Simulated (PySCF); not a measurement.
H₂BiF (SMILES [F][BiH2]), singlet, at a GFN2-xTB geometry (such geometries of metal compounds can be far from the true shape) (core potentials on Bi).

Input for PySCF:
```python
from pyscf import gto, scf, dft, solvent

mol = gto.Mole()
mol.atom = '''
    Bi   -0.099294   -0.113480    0.133279
    H    -1.511638    0.206098   -0.881997
    H     0.296475   -1.454865   -0.949165
    F     1.050729    1.185293   -1.025666
'''
mol.basis = 'def2-svpd'
mol.ecp = {'Bi': 'def2-svpd'}
mol.charge = 0
mol.spin = 0
mol.verbose = 3
mol.build()

mf = dft.RKS(mol)
mf.xc = 'pbe'
mf = mf.PCM()
mf.with_solvent.method = 'IEF-PCM'
mf.with_solvent.eps = 1.8819
mf.with_solvent.r_probe = 0.5
mf.kernel()
```

Task: Estimate the nuclear repulsion energy that PBE/def2-SVPD, IEF-PCM(n-hexane) (PySCF) returns for this input.

Result: 69.9524 Eh

Task: What total energy does PBE/def2-SVPD, IEF-PCM(n-hexane) give?

Result: -315.5287 Eh

Task: Estimate the number of basis functions that PBE/def2-SVPD, IEF-PCM(n-hexane) returns for this input.

Result: 71

Task: What HOMO energy does PBE/def2-SVPD, IEF-PCM(n-hexane) give?

Result: -6.98 eV

Task: What is the computed Mulliken (on the basis functions themselves) charges in atom order (PBE/def2-SVPD, IEF-PCM(n-hexane))?

Result: Bi1 0.64, H2 0.00, H3 0.00, F4 -0.64

Task: What is the computed HOMO-LUMO gap (PBE/def2-SVPD, IEF-PCM(n-hexane))?

Result: 4.27 eV
